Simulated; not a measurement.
`[SiH3]NP` + `BC#C` → `C#CBP` + `N[SiH3]`  (formal exchange of groups at a P–N bond)

Program: an electronic-structure code. Geometries: PBE0-D4/def2-TZVP. ΔE: electronic, gas phase. CCSD(T)/CBS is the MP2 limit (def2-TZVPP, def2-QZVPP) plus CCSD(T) − MP2 in def2-TZVPP, frozen cores. This one scheme is used for every species. One conformer a species, not always the lowest.

| species | MP2/def2-TZVPP energy (Eh) |
| --- | --- |
| `[SiH3]NP` | -688.17963 |
| `BC#C` | -102.52591 |
| `C#CBP` | -444.02105 |
| `N[SiH3]` | -346.70257 |

Task: Work out ΔE.

Result: ΔE = (-444.02105) + (-346.70257) − (-688.17963) − (-102.52591) = -0.01808 Eh = -11.3 kcal/mol. CCSD(T)/CBS gives -11.2 kcal/mol.

Largest T1 diagnostic among the species: 0.017.

From BLYP to BHLYP (50 % exact exchange), in def2-TZVPP and without D4, ΔE moves by +2.6 kcal/mol. At CCSD(T), def2-SVP lies −1.8 kcal/mol from the extrapolated value and def2-TZVPP −0.1 kcal/mol.

Wall times of runs on species here: PBE0-D4/def2-TZVP vibrational analysis (3 runs), 15 to 99 s each. They ran on 2 to 4 threads of Arm Neoverse V1 or Arm Neoverse V2. Shared hosts; development build.
